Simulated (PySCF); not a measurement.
How methods differ on the ionisation energy of Hs⁸⁷⁺

Hs⁸⁷⁺ [Ar] 3d3 (4F) → Hs⁸⁸⁺ [Ar] 3d2 (3F), as a difference of total energies. Calculation: PySCF 2.14, in an uncontracted even-tempered set (16 s from 34 bohr⁻², ratio 2.5; 13 p from 44 bohr⁻², ratio 2.5; 7 d from 44 bohr⁻², ratio 2.5; 4 f from 160 bohr⁻², ratio 2.7; 3 g from 240 bohr⁻², ratio 2.7); scalar relativity by spin-free X2C-1e. Correlated levels: outer shells: [Ne] frozen; virtual orbitals above 40 to 60 times the deepest correlated orbital energy dropped. The calculations carry no spin-orbit coupling.

```
            method  ionisation energy (eV)
               UHF                 12902.8
               LDA                 12898.5
               PBE                 12899.7
            r2SCAN                 12903.9
              BLYP                 12900.3
              MN15                 12896.0
MP2 (outer shells)                 12903.0
```

Question: Estimate what PBE0 gives.

Answer: 12900.9 eV, closest to BLYP among the rows shown.

Question: Estimate what SCS-MP2 (outer shells) gives.

Answer: 12902.7 eV, closest to UHF among the rows shown.

Spin-orbit coupling is strong in these open shells (close to jj coupling). The scalar numbers leave it out and a first-order estimate fails, so it can dominate the gap to the real levels.

Breit and QED terms and the two-electron picture change are absent.

For comparison: 13130 ± 250 eV (theoretical estimate listed by NIST; NIST Atomic Spectra Database, ionization energies).
